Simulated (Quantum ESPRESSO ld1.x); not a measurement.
Neutral thulium, configuration [Xe] 4f11.5 6s2 6p1.5 (fractional occupations, a model configuration). All-electron calculation, scalar-relativistic Kohn-Sham, revPBE, spin-unpolarised, spherical densities, point nucleus. Program: ld1.x of Quantum ESPRESSO 7.5.

Normalised radial functions P(r) = r R(r), r in bohr:

| r | 6s |
|---|---|
| 0.004127 | 0.0450 |
| 0.004844 | 0.0485 |
| 0.005639 | 0.0516 |
| 0.006617 | 0.0542 |
| 0.007765 | 0.0558 |
| 0.00904 | 0.0561 |
| 0.01061 | 0.0546 |
| 0.01245 | 0.0506 |
| 0.01461 | 0.0438 |
| 0.01701 | 0.0342 |
| 0.01996 | 0.0205 |
| 0.02342 | 0.0032 |
| 0.02727 | -0.0160 |
| 0.032 | -0.0378 |
| 0.03755 | -0.0593 |
| 0.04406 | -0.0771 |
| 0.0513 | -0.0872 |
| 0.0602 | -0.0866 |
| 0.07064 | -0.0711 |
| 0.08224 | -0.0415 |
| 0.09651 | 0.0031 |
| 0.1133 | 0.0543 |
| 0.1329 | 0.1003 |
| 0.1547 | 0.1254 |
| 0.1816 | 0.1193 |
| 0.2131 | 0.0737 |
| 0.2481 | -0.0004 |
| 0.2911 | -0.0906 |
| 0.3416 | -0.1624 |
| 0.4009 | -0.1843 |
| 0.4667 | -0.1424 |
| 0.5477 | -0.0378 |
| 0.6427 | 0.0995 |
| 0.7482 | 0.2196 |
| 0.878 | 0.2932 |
| 1.03 | 0.2837 |
| 1.209 | 0.1845 |
| 1.408 | 0.0236 |
| 1.652 | -0.1805 |
| 1.938 | -0.3766 |
| 2.257 | -0.5207 |
| 2.648 | -0.6075 |
| 3.108 | -0.6202 |
| 3.647 | -0.5615 |
| 4.246 | -0.4572 |
| 4.982 | -0.3260 |
| 5.847 | -0.2041 |
| 6.807 | -0.1159 |
| 7.988 | -0.0558 |
| 9.374 | -0.0231 |
| 11 | -0.0079 |
| 12.81 | -0.0023 |
| 15.03 | -0.0005 |

6s: eigenvalue -6.697 eV, 5 radial nodes at r = 0.0241, 0.0956, 0.248, 0.573, 1.44 bohr, <r> = 3.38 bohr, 90 % of the charge inside 4.94 bohr.

Run time: the run behind this took 0.72 s (wall time) on one thread (processor not recorded).
